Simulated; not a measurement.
A set of 12 reactions (substitution), with CCSD(T)/CBS values in kJ/mol:

```tsv
reaction	ΔE
`NCC(O)O` + HBr → `OC(O)Br` + CH₃NH₂	49.1
`CCC(F)S` + H₂S → `FC(S)S` + `CC`	37.9
`C/C=C/C(F)(F)F` + `[AlH2][SH]` → `C/C=C\[S][AlH2]` + `FC(F)F`	31.8
`C#[C][Ge]([CH3])([F])[F]` + `CC=N` → `C#C/N=C\C` + `[CH3][GeH]([F])[F]`	64.2
`BCCOC` + CH₃SH → `COCSC` + `BC`	-8.4
`C[CH2][Sn]([F])([F])[F]` + `CCSS` → `CCSSCC` + `[F][SnH]([F])[F]`	37.4
`C=C(S)[SeH]` + H–F → `C=C(F)[SeH]` + H₂S	45.0
`C#[C][Ge]([CH3])([F])[F]` + `[CH3][GeH]([OH])[SeH]` → `C[O][GeH]([CH3])[SeH]` + `C#[C][GeH]([F])[F]`	111.8
`C[O][Ga]([SH])[Cl]` + `OCBF` → `COCBF` + `[OH][Ga]([SH])[Cl]`	-11.5
`FC(F)C(F)COC(F)(F)F` + `[OH][GeH3]` → `FC(F)[O][GeH3]` + `FCCOC(F)(F)F`	-10.3
`C/C=C\C=O` + `[OH][SnH3]` → `O=C[O][SnH3]` + `C=CC`	-63.2
`[SiH3][CH]([SiH3])[GaH2]` + `SS` → `[SiH3]C([SiH3])SS` + `[GaH3]`	63.5
```

Isolated molecules relaxed with PBE0-D4/def2-TZVP; ΔE leaves out vibrations. CCSD(T)/CBS adds triple-zeta CCSD(T) − MP2 to the extrapolated MP2 energy (def2 sets, frozen cores). This one scheme is used for every species. Double bonds are as drawn, so ΔE can hold a change between cis and trans. Functionals use def2-TZVPP. Elements past krypton have def2 core potentials. For Br, Ga, Ge, Se, Sn outer-core shells are correlated without core-valence functions, which leaves a few kJ/mol of doubt a bond. Scalar relativity is left out up to krypton. Each species was taken in one conformer, which may not be the lowest.

Q: Give the mean, mean absolute and largest difference (level minus CCSD(T)/CBS, kJ/mol) for: PBE-D4, r2SCAN-D4, PBE0-D4, ωB97M-V, PBE, r2SCAN, PBE0, MP2/def2-TZVPP, SCS-MP2/def2-TZVPP, CCSD(T)/def2-TZVPP, HF/def2-QZVPP, SCS-MP2/def2-QZVPP, HF/CBS(def2), MP2/CBS(def2). (An estimate is asked.)

A: The calculation gave: 
| level | mean | mean absolute | largest |
| --- | --- | --- | --- |
| PBE-D4 | -9.5 | 9.6 | -32.6 |
| r2SCAN-D4 | -7.4 | 7.4 | -24.0 |
| PBE0-D4 | -6.4 | 6.4 | -23.7 |
| ωB97M-V | -4.4 | 4.8 | -18.1 |
| PBE | -9.0 | 9.0 | -32.7 |
| r2SCAN | -7.4 | 7.4 | -24.1 |
| PBE0 | -6.0 | 6.0 | -23.9 |
| MP2/def2-TZVPP | -0.6 | 3.3 | -11.0 |
| SCS-MP2/def2-TZVPP | -1.1 | 2.4 | 6.0 |
| CCSD(T)/def2-TZVPP | -0.5 | 2.9 | -7.2 |
| HF/def2-QZVPP | -2.1 | 9.8 | -31.8 |
| SCS-MP2/def2-QZVPP | -0.8 | 2.2 | 3.2 |
| HF/CBS(def2) | -2.2 | 9.8 | -31.8 |
| MP2/CBS(def2) | -0.1 | 4.5 | 16.6 |

The largest T1 diagnostic in the set is 0.017, for `O=C[O][SnH3]` (customary mark 0.02).

CCSD(T)/CBS is a level of theory with its own doubt, and the functionals carry their triple-zeta basis error, so these figures describe this set and don't rank the functionals.

Wall-clock times of runs on species here (2 to 16 atoms): PBE-D4/def2-TZVPP single point (46 runs), 0.2 to 12 s each on 2 to 4 threads, plus one NVIDIA H100 GPU for 4 of the runs; B97M-V/def2-TZVPP single point (39 runs), 0.45 to 15 s each on 2 to 4 threads, plus one NVIDIA H100 GPU for 2 of the runs; PBE0-D4/def2-TZVP relaxation (46 runs), 0.6 s to 2.4 min each on 2 to 4 threads, plus one NVIDIA H100 GPU for 4 of the runs; PBE0-D4/def2-TZVP vibrational analysis (39 runs), 1.2 s to 4.7 min each on 2 to 4 threads, plus one NVIDIA H100 GPU for 2 of the runs. They ran on various AMD EPYC, Arm Neoverse and Intel Xeon processors (where recorded). Some hosts and some GPUs were shared, so the times are rough. The program was a development build.
